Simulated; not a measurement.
Geometry (Å), basis def2-SVPD:
```xyz
4

C     -1.67323    -0.00555    -0.04317
I      0.27297     0.00091     0.00704
H     -2.21654     0.93357    -0.08444
H     -2.21171    -0.94825    -0.02982
```

Output of a run of the program:

```
WARN dft: RAYON_NUM_THREADS=1 ignored (pool sized by the plan → 1); use --threads N
Functional definition: HF
integrals: 0.06 GiB planned
802 factors; integrals over basis functions are off by at most 1.2e-3 eV
mean field: 0.18 GiB planned
mean field evaluation 1: about -9122.9192 eV, gradient 1.5e1 eV
mean field evaluation 2: about -9122.9249 eV, gradient 1.5e1 eV
mean field evaluation 4: about -9123.7825 eV, gradient 2.4e0 eV
mean field evaluation 8: about -9123.8385 eV, gradient 1.3e-1 eV
mean field evaluation 16: about -9123.5339 eV, gradient 9.4e0 eV
mean field evaluation 32: about -9115.6686 eV, gradient 1.5e-6 eV
mean field evaluation 64: about -9115.6686 eV, gradient 6.1e-3 eV
mean field -9123.83873710 eV, -335.2948892284 hartree, gradient 1.7e-6 eV, S^2 0.000000; 4 other end points of the search recorded, 0 dependent functions left out; unrestricted orbitals would lower it
determinant -9123.83873710 eV, -335.2948892284 hartree, with singles and doubles -9130.95406414 eV, -335.5563726742 hartree
determinant -9115.66861514 eV, -334.9946427842 hartree, with singles and doubles -9123.20494007 eV, -335.2715976172 hartree
10 core orbitals not correlated
reference -9123.83873710 eV, -335.2948892284 hartree; 6, 6 occupied and 55, 55 virtual orbitals, 802 factors
densities: 0.20 GiB planned
second order -6.37619269 eV of doubles, -0.00000000 eV of singles
coupled cluster: 0.16 GiB planned
cycle   1  -7.10095845 eV  change   -2.2e-1 eV  update   1.9e-2
cycle   2  -7.11621780 eV  change   -1.5e-2 eV  update   4.8e-3
cycle   3  -7.11605556 eV  change    1.6e-4 eV  update   2.0e-3
cycle   4  -7.11855218 eV  change   -2.5e-3 eV  update   8.2e-4
cycle   5  -7.11896801 eV  change   -4.2e-4 eV  update   5.4e-4
cycle   6  -7.11939388 eV  change   -4.3e-4 eV  update   1.7e-4
cycle   7  -7.11945440 eV  change   -6.1e-5 eV  update   4.1e-5
cycle   8  -7.11946580 eV  change   -1.1e-5 eV  update   1.0e-5
cycle   9  -7.11946601 eV  change   -2.1e-7 eV  update   2.8e-6
coupled cluster: 0.16 GiB planned
perturbative correction -0.33039774 eV, -0.0121418929 hartree
the calculation of the forces begins
Total energy: -9131.28860084 eV, -335.5686666713 hartree
Atom 0 at    -1.673234    -0.005550    -0.043174 Å, force    -0.272066    -0.000902    -0.007020 eV/Å
Atom 1 at     0.272975     0.000905     0.007043 Å, force     0.635133     0.002107     0.016388 eV/Å
Atom 2 at    -2.216538     0.933567    -0.084445 Å, force    -0.182526     0.385928    -0.015905 eV/Å
Atom 3 at    -2.211707    -0.948254    -0.029815 Å, force    -0.180541    -0.387132     0.006537 eV/Å
Dipole moment:    -0.568982    -0.001887    -0.014681 e Å
```

**Question.** Write an input that produces this run.

**Answer.** One answer among several that fit: 
Input:
```yaml
crystal:
  periodic: [false, false, false]
  atoms:
    - {symbol: C, position_ang: [-1.67323436, -0.00554951, -0.04317373]}
    - {symbol: I, position_ang: [0.27297455, 0.00090536, 0.00704344]}
    - {symbol: H, position_ang: [-2.21653840, 0.93356701, -0.08444468]}
    - {symbol: H, position_ang: [-2.21170666, -0.94825390, -0.02981539]}
basis:
  gaussian:
    orbitals: def2-SVPD
total_charge: 1
magnetization: {spin_polarized: false}
correlation: {method: ccsd_t, electrons: outside_noble_gas}
output: {forces: true}
```
